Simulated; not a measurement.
Consider the hydrogenolysis of the Si–S bond: `CC[SiH](F)S` + H₂ → `CC[SiH2]F` + H₂S.

Isolated molecules relaxed with PBE0-D4/def2-TZVP; ΔE leaves out vibrations. CCSD(T)/CBS is the MP2 limit (def2-TZVPP, def2-QZVPP) plus CCSD(T) − MP2 in def2-TZVPP, frozen cores. This one scheme is used for every species. DFT in def2-TZVPP. B3LYP here is the variant with VWN-RPA as its local correlation; programs differ in this. HSE06 is defined as in plane-wave codes. Each species was taken in one conformer, which may not be the lowest.

`CC[SiH](F)S`:

Z-matrix (Å, degrees):
```
C
C 1 1.528
H 1 1.092 2 111.3
H 1 1.092 2 111.2 3 -120.1
H 1 1.093 2 111.5 3 120.0
Si 2 1.859 1 113.4 3 -59.9
H 2 1.096 1 110.5 3 61.6
H 2 1.095 1 111.0 3 179.0
S 6 2.125 2 112.7 1 178.6
F 6 1.603 2 107.5 1 56.2
H 6 1.482 2 113.5 1 -62.0
H 9 1.344 6 94.4 2 -44.3
```

H₂:

Cartesian coordinates in Å:
```
H 0.108 -0.297 -0.199
H -0.108 0.297 0.199
```

`CC[SiH2]F`:

```xyz
11

C    -0.142    1.248   -0.665
C     0.687    0.181    0.049
Si   -0.291   -1.312    0.568
F    -1.459   -0.860    1.572
H    -0.943    1.621   -0.024
H     0.473    2.103   -0.956
H    -0.606    0.852   -1.571
H     1.500   -0.173   -0.597
H     1.172    0.599    0.938
H    -0.946   -1.960   -0.599
H     0.556   -2.299    1.286
```

H₂S:

Cartesian coordinates in Å:
```
S 0.332 -0.522 0.014
H -0.792 -0.120 0.625
H 0.459 0.643 -0.639
```

```tsv
level	ΔE (kcal/mol)	difference from CCSD(T)/CBS
LDA (SPW92)	13.0	1.0
PBE-D4	13.5	1.5
revPBE-D4	14.4	2.4
BLYP-D4	12.4	0.4
r2SCAN-D4	13.5	1.5
B97M-V	11.9	-0.1
B3LYP-D4	11.6	-0.4
r2SCANh-D4	13.1	1.1
r2SCAN0-D4	12.7	0.7
HSE06-D4	12.5	0.5
BHLYP-D4	10.6	-1.4
CAM-B3LYP-D4	10.3	-1.7
ωB97X-V	11.3	-0.7
ωB97M-V	11.9	-0.1
B2PLYP	10.4	-1.6
PBE-QIDH	11.9	-0.1
PBE	11.9	-0.1
BLYP	9.2	-2.8
r2SCAN	13.0	1.0
PBE0	11.2	-0.8
r2SCANh	12.7	0.7
r2SCAN0	12.2	0.2
HSE06	11.2	-0.8
BHLYP	8.3	-3.7
CAM-B3LYP	8.8	-3.2
RPA@PBE/def2-TZVPP	9.4	-2.6
HF/def2-SVP	3.7	-8.3
MP2/def2-SVP	9.7	-2.3
CCSD/def2-SVP	6.8	-5.2
CCSD(T)/def2-SVP	7.7	-4.3
HF/def2-TZVPP	5.6	-6.4
MP2/def2-TZVPP	13.0	1.0
SCS-MP2/def2-TZVPP	10.9	-1.1
CCSD/def2-TZVPP	9.5	-2.5
CCSD(T)/def2-TZVPP	10.9	-1.1
HF/def2-QZVPP	5.5	-6.5
MP2/def2-QZVPP	13.6	1.6
HF/CBS(def2)	5.5	-6.5
MP2/CBS(def2)	14.1	2.1
CCSD/CBS(def2)	10.6	-1.4
CCSD(T)/CBS	12.0	0
```

Largest T1 diagnostic among the species: 0.011.

The D4 term adds +2.5 kcal/mol with B3LYP and +1.4 kcal/mol with PBE0; it sums over pairs of atoms, weighted by their polarisabilities, and B3LYP, whose exchange is more repulsive, gets the larger term. At CCSD(T), def2-SVP lies −4.3 kcal/mol from the extrapolated value and def2-TZVPP −1.1 kcal/mol.

CCSD(T)/CBS has its own doubt, a few kJ/mol and more with outer-core shells, so smaller differences from it don't rank the levels.

Wall times of runs on species here (2 to 12 atoms): revPBE-D4/def2-TZVPP single point (4 runs), 0.1 to 2.4 s each on 2 to 4 threads; CAM-B3LYP-D4/def2-TZVPP single point (4 runs), 0.1 to 4.2 s each on 2 to 4 threads; B3LYP-D4/def2-TZVPP single point (4 runs), 0.1 to 6 s each on 2 to 4 threads; CCSD(T)/def2-TZVPP single point (4 runs), 0.1 s to 3.8 min each on 2 to 4 threads, plus one NVIDIA H100 GPU for one of the runs; wB97M-V/def2-TZVPP single point (4 runs), 0.15 to 14 s each on 2 to 4 threads; PBE0-D4/def2-TZVP vibrational analysis (4 runs), 0.15 s to 3 min each on 2 to 4 threads, plus one NVIDIA H100 GPU for one of the runs. They ran on AMD EPYC 7R13 or Arm Neoverse V2 (where recorded). Some hosts and some GPUs were shared, so the times are rough. The program was a development build.
